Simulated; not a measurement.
Results of a calculation; reference values are marked as such.
Eu+, configuration [Kr] 4d10 4f8 5s2 5p5 6s1 (not the ground configuration).

Code: a radial shooting solver on a logarithmic mesh with Libxc functionals. Model: Dirac Kohn-Sham, RPBE, spin-unpolarised, spherical densities, point nucleus; open shells fill j = l - 1/2 first.

Energy parts (hartree):
total: -10851.6335
kinetic: 11801.1236
electron-nucleus: -26623.3211
Hartree: 4214.1915
exchange-correlation: -243.6276

Orbitals (lengths in bohr, moments of r in powers of bohr; r(90%) holds 90 % of the orbital's charge):
| orbital | occ. | eigenvalue (hartree) | r(90%) |
|---|---|---|---|
| 1s1/2 | 2 | -1776.022 | 0.0403 |
| 2s1/2 | 2 | -291.5945 | 0.147 |
| 2p1/2 | 2 | -276.6009 | 0.130 |
| 2p3/2 | 4 | -252.7849 | 0.139 |
| 3s1/2 | 2 | -64.22496 | 0.366 |
| 3p1/2 | 2 | -57.75868 | 0.359 |
| 3p3/2 | 4 | -52.90231 | 0.377 |
| 3d3/2 | 4 | -41.73488 | 0.349 |
| 3d5/2 | 6 | -40.67800 | 0.354 |
| 4s1/2 | 2 | -12.83436 | 0.815 |
| 4p1/2 | 2 | -10.33948 | 0.845 |
| 4p3/2 | 4 | -9.27378 | 0.887 |
| 4d3/2 | 4 | -5.17447 | 0.980 |
| 4d5/2 | 6 | -4.98405 | 0.996 |
| 5s1/2 | 2 | -1.84176 | 2.01 |
| 5p1/2 | 2 | -1.18272 | 2.31 |
| 5p3/2 | 3 | -1.04701 | 2.46 |
| 6s1/2 | 1 | -0.31083 | 5.68 |
| 5d3/2 | 0 | -0.26503 | 4.48 |
| 4f5/2 | 6 | -0.25868 | 1.85 |
| 5d5/2 | 0 | -0.25650 | 4.60 |
| 4f7/2 | 2 | -0.23768 | 1.91 |
| 6p1/2 | 0 | -0.20439 | 7.12 |
| 6p3/2 | 0 | -0.19270 | 7.43 |

The highest occupied level is 4f7/2 at -6.468 eV. The configuration is held as typed, so some empty levels lie below it. Summed over all electrons, <r^2> = 58.35 bohr^2, which gives a Langevin (diamagnetic) susceptibility term of -46.2 x 10^-6 cm^3/mol.

The run behind this took 0.31 s (wall time) on one thread (processor not recorded).
